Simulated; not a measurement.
Spin states of digermane, started from a rough parent molecule geometry. Each multiplicity (1, 3) was relaxed separately from this start (or a copy with other small noise):

```xyz
8

Ge    -1.1994     0.1078    -0.0442
Ge     1.1558    -0.1486     0.0320
H     -1.8350    -0.6767    -1.0912
H     -1.6120     1.5651    -0.2117
H     -1.8215    -0.3186     1.2630
H      1.6467    -1.4545     0.5256
H      1.8724     0.8938     0.8782
H      1.7930     0.0316    -1.3518
```

Charge 0. Energies are electronic, without zero-point terms. Runs at multiplicity 5 are not shown (unconverged, doubtful or too high), so this orders the listed states alone. The multiplicity alone is fixed; the spatial state is the one that the search reached.

Results with PBE0/def2-TZVP (unrestricted):

```
state    ΔE (kcal/mol)  <S²>  point group                                                             bonding                                                        Hessian
-------  -------------  ----  -----------  ------------------------------------------------------------------  -------------------------------------------------------------
singlet            0.0  0.00          D3d                                                          same bonds                                                        minimum
triplet           70.4  2.00          C2h  separated GeH3 + GeH3 (closest contact H···H 3.7 Å), [GeH3].[GeH3]  shallow minimum of a very loose contact (lowest mode 22 cm⁻¹)
```

- singlet: Distances (Å): Ge1–Ge2 2.421, Ge1–H3 1.537, Ge1–H4 1.537, Ge1–H5 1.537, Ge2–H6 1.537, Ge2–H7 1.537, Ge2–H8 1.537; angles (°): Ge2–Ge1–H3 110.4, Ge2–Ge1–H4 110.3, Ge2–Ge1–H5 110.4, H3–Ge1–H4 108.6, H3–Ge1–H5 108.5, H4–Ge1–H5 108.5, Ge1–Ge2–H6 110.4, Ge1–Ge2–H7 110.4 (the first ones only).
- triplet: Bond lengths (Å): Ge1–H3 1.539, Ge1–H4 1.540, Ge1–H5 1.539, Ge2–H6 1.540, Ge2–H7 1.539, Ge2–H8 1.539; angles (°): H3–Ge1–H4 111.2, H3–Ge1–H5 111.2, H4–Ge1–H5 111.2, H6–Ge2–H7 111.2, H6–Ge2–H8 111.2, H7–Ge2–H8 111.3; closest contact between the pieces: H3···H8 3.70.

triplet: Which piece holds the spin is not read from the run.
triplet: Distances between the pieces and their soft modes are only loosely converged.
